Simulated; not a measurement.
Isolated molecules relaxed with PBE0-D4/def2-TZVP; ΔE leaves out vibrations. CCSD(T)/CBS adds triple-zeta CCSD(T) − MP2 to the extrapolated MP2 energy (def2 sets, frozen cores). This one scheme is used for every species. One conformer a species, not always the lowest.

`FB(F)O[SiH3]` + `N=C(O)F` → `O/C(F)=N/[SiH3]` + `OB(F)F`  (ligand exchange at the Si–O bond)

`FB(F)O[SiH3]`:

```xyz
8

F    -0.319   -0.934    2.573
B    -0.138   -0.145    1.532
F     0.008    1.154    1.763
O    -0.105   -0.653    0.293
Si    0.096    0.013   -1.215
H     1.417    0.683   -1.291
H     0.028   -1.108   -2.177
H    -0.988    0.990   -1.477
```

`N=C(O)F`:

Cartesian coordinates in Å:
```
N 0.962 0.087 0.454
C -0.219 -0.071 0.081
O -0.679 0.166 -1.137
F -1.222 -0.503 0.832
H 1.089 -0.156 1.429
H 0.070 0.477 -1.659
```

`O/C(F)=N/[SiH3]`:

Z-matrix (Å, degrees):
```
Si
N 1 1.727
H 1 1.484 2 107.8
H 1 1.487 2 113.6 3 -121.2
H 1 1.484 2 107.8 3 117.7
C 2 1.240 1 130.8 3 121.3
F 6 1.329 2 126.0 1 -0.0
O 6 1.325 2 126.6 1 180.0
H 8 0.965 6 106.5 2 0.0
```

`OB(F)F`:

Cartesian coordinates in Å:
```
O -0.150 0.565 -0.832
B -0.027 -0.356 0.142
F -0.358 -1.607 -0.103
F 0.421 -0.049 1.353
H 0.114 1.447 -0.560
```

```csv
species,CCSD(T)/CBS(def2) energy (Eh)
`FB(F)O[SiH3]`,-590.65048
`N=C(O)F`,-268.91127
`O/C(F)=N/[SiH3]`,-559.20990
`OB(F)F`,-300.33752
```

(1) Work out ΔE.

(2) What do rigid-rotor, harmonic-oscillator terms from PBE0-D4/def2-TZVP frequencies (298.15 K, 1 bar) make of the CCSD(T)/CBS value? (Best estimate.)

Largest T1 diagnostic among the species: 0.013.

## Answers

(1) ΔE = (-559.20990) + (-300.33752) − (-590.65048) − (-268.91127) = 0.01433 Eh = +0.39 eV.

(2) Computed: ΔZPE = 0.00 eV, ΔH = +0.39 eV, ΔS = -8 J/(mol·K), ΔG = +0.41 eV. Modes under 50 cm⁻¹ make the entropy rough.

From BLYP to BHLYP (50 % exact exchange), in def2-TZVPP and without D4, ΔE moves by +0.06 eV. Leaving LDA and LC-ωPBE aside and taking each functional with its dispersion term where it has one, the values, not all of them listed here, spread over 0.14 eV, from revPBE-D4 to BHLYP-D4. In def2-TZVPP, CCSD(T) changes the Hartree–Fock value by −0.10 eV (the triples alone add −0.02 eV) and MP2 changes it by −0.13 eV.

Wall times of runs on species here (5 to 9 atoms): LC-wPBE/def2-TZVPP single point (3 runs), 0.85 to 2.7 s each; PBE-D4/def2-TZVPP single point (4 runs), 0.8 to 2.7 s each; revPBE-D4/def2-TZVPP single point (4 runs), 0.65 to 2.2 s each; BHLYP-D4/def2-TZVPP single point (4 runs), 0.8 to 3.4 s each; PBE0-D4/def2-TZVP vibrational analysis (4 runs), 20 s to 2.1 min each; PBE0-D4/def2-TZVP relaxation (4 runs), 7 s to 2.5 min each. They ran on 2 to 4 threads of various AMD EPYC, Arm Neoverse and Intel Xeon processors (where recorded). Some hosts were shared, and the program was a development build.
